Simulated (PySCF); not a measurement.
Constitutional and geometric isomers with formula H8N2Si2. Isolated molecules, 0 K electronic values unless said otherwise. One relaxed conformer stands for each flexible species; it need not be the lowest. Strings in code marks are SMILES.

Method: PBE0-D4/def2-TZVP in PySCF. Delta-SCF ions had no search for a lower state. Excitations are Tamm–Dancoff values on a coarser integration grid. The basis has no diffuse functions, so Rydberg states are missing or too high.

```tsv
species	T1 excitation (TDA) (eV)	vertical ionisation energy (Delta-SCF) (eV)	HOMO–LUMO gap (eV)
`N[SiH2]N[SiH3]`	6.07	9.26	7.76
`N[SiH2][SiH2]N`	5.17	8.98	6.94
`[SiH](N)(N)[SiH3]`	5.62	9.14	7.24
```
